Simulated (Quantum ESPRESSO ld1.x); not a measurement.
Results of a calculation; reference values are marked as such.
Cf72+, configuration [Ar] 3d8. Level of theory: Dirac Kohn-Sham, PBE, spin-unpolarised, spherical densities, point nucleus; open shells are shared between the two j in proportion to 2j + 1 (ld1.x of Quantum ESPRESSO 7.5).

Radial electron density D(r) = 4 pi r^2 rho(r):

r (bohr)  D(r) (e/bohr)
0.001872          66.58
0.00236           83.56
0.003001          103.0
0.003784          122.0
0.00481           139.7
0.006067          151.9
0.007712          156.6
0.009726          152.5
0.01236           142.3
0.01559           134.3
0.01982           137.2
0.025             154.3
0.03178           176.6
0.04008           182.5
0.05054           162.7
0.06425           134.1
0.08103           129.3
0.103             143.9
0.1299            134.1
0.1651            82.70
0.2083            30.89
0.2648            5.804
0.3339           0.5311
0.4244          0.01648
0.5353        0.0001719

D(r) has 3 maxima, at r = 0.00771, 0.0379, 0.110 bohr, and minima at 0.0169, 0.0748 bohr, inside which lie 2.14, 11.12 electrons.

Time and hardware: the run behind this took 1.5 s of wall time on one thread (processor not recorded).
